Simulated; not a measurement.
Saddle point of CH₆GaNO, closed shell (CH₆GaNO ([CH3][Ga]([NH2])[OH]) → CH₃GaO ([CH3][Ga][O]) + NH₃ (still joined by a long Ga–N bond); bonds formed: N2–H4; bonds broken: O3–H4; bonds weakened to dative contacts: Ga1–N2), PBE0-D4/def2-TZVP structure:

Ga1  (-0.271, -0.515, -0.296)
N2  (-0.274, 1.464, -0.850)
O3  (-1.182, -0.591, -1.754)
H4  (-0.874, 0.751, -1.626)
C5  (0.593, -1.202, 1.295)
H6  (-0.834, 2.155, -0.365)
H7  (0.552, 1.919, -1.218)
H8  (0.446, -2.278, 1.381)
H9  (0.180, -0.713, 2.179)
H10  (1.663, -0.990, 1.254)
(Å)

Energies are electronic, without zero-point energy. Barriers and step energies count from the start structure reached by relaxing down the imaginary mode; all methods use the PBE0-D4 structures, on which another method's saddle can fall below an end. Basis: def2-TZVPP, with def2-QZVPP for the basis limit; cores frozen in the correlated methods. Filled d shells of the heavier atoms are correlated. The def2 sets are not built for correlating such inner shells, so the correlated values are less sure here. B3LYP uses VWN-RPA correlation. Extrapolation: Hartree–Fock as exp(−7.88 √X), correlation as X^−2.97.

| method | barrier (kcal/mol) | step energy (kcal/mol) |
| --- | --- | --- |
| SPW92 | ? | 32.42 |
| PBE-D4 | 35.98 | 30.18 |
| BLYP-D4 | 37.73 | 29.19 |
| r2SCAN-D4 | 40.91 | 34.59 |
| B97M-V | 43.51 | 34.09 |
| PBE0-D4 | 42.93 | 37.04 |
| B3LYP-D4 | 43.27 | 35.05 |
| r2SCAN0-D4 | 45.91 | 39.70 |
| BHLYP-D4 | 50.85 | 42.18 |
| CAM-B3LYP-D4 | 45.65 | 38.34 |
| wB97X-V | 46.34 | 39.00 |
| wB97M-V | 45.62 | 38.20 |
| B2PLYP | ? | 34.33 |
| PBE-QIDH | 45.48 | 38.89 |
| RPA on PBE | ? | 34.45 |
| HF | 62.45 | 50.21 |
| MP2 | 42.72 | 35.01 |
| CCSD | 48.60 | 40.21 |
| CCSD(T) | 44.93 | 36.99 |

Question: Fill in the withheld barriers. (Judge from chemistry; the value comes from the calculation.)

Answer: By the calculation: RPA on PBE 42.84; B2PLYP 43.00; SPW92 33.26 kcal/mol. Each is the energy of the saddle less that of the start structure, by the same method.

For comparison, the barrier by CCSD(T) at an estimated basis limit (MP2 extrapolated from triple and quadruple zeta, plus CCSD(T) − MP2 in triple zeta) is 45.60 kcal/mol.

No T1 diagnostic of these runs exceeds 0.022.

Labels in which every atom is bracketed show which atoms are joined, not bond orders.

For scale, one of the runs: CCSD(T)/def2-TZVPP, 225 basis functions, launched by `dft run in.yaml --threads 4 --pin off --events-out ev --progress --plain --max-ram 9574MiB`. Time: 2.3 min of wall clock on 4 CPU threads of an Arm Neoverse V1; the host was shared. Peak host memory: 3.8 GiB.
